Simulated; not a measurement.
Computed with an electronic-structure code on PBE0-D4/def2-TZVP structures; ΔE is electronic, products minus reactants. CCSD(T)/CBS is the MP2 limit (def2-TZVPP, def2-QZVPP) plus CCSD(T) − MP2 in def2-TZVPP, frozen cores. Functionals use def2-TZVPP. def2 core potentials past Kr. For Sn outer-core shells are correlated without core-valence functions, which leaves a few kJ/mol of doubt a bond. Each species was taken in one conformer, which may not be the lowest.

Consider the substitution at a C–C bond: `CC(N)[SiH2]N` + `C[NH][SnH2][OH]` → `C[NH][SnH2][O]C` + `NC[SiH2]N`.

| level | ΔE (kJ/mol) |
| --- | --- |
| ωB97M-V | 61.8 |
| B2PLYP | 59.0 |
| r2SCAN | 60.2 |
| HF/def2-TZVPP | 48.9 |
| SCS-MP2/def2-TZVPP | 62.5 |
| CCSD/def2-TZVPP | 60.8 |
| HF/def2-QZVPP | 48.7 |
| HF/CBS(def2) | 48.7 |

Question: What does CCSD(T)/CBS give? (An estimate is asked.)

Answer: The calculation gave: +63.6 kJ/mol. The listed levels differ from it by -1.8, -4.6, -3.4, -14.7, -1.1, -2.8, -14.9, -14.9 kJ/mol.

Largest T1 diagnostic among the species: 0.013.

In def2-TZVPP, CCSD(T) changes the Hartree–Fock value by +13.3 kJ/mol (the triples alone add +1.4 kJ/mol) and MP2 changes it by +19.6 kJ/mol.

CCSD(T)/CBS has its own doubt, a few kJ/mol and more with outer-core shells, so smaller differences from it don't rank the levels.

Wall-clock times of runs on species here: CCSD(T)/def2-TZVPP single point (4 runs), 11 s to 12 min each. They ran on 2 to 4 threads of various AMD EPYC and Arm Neoverse processors, plus one NVIDIA H100 GPU for one of the runs. Shared hosts and GPUs; development build.
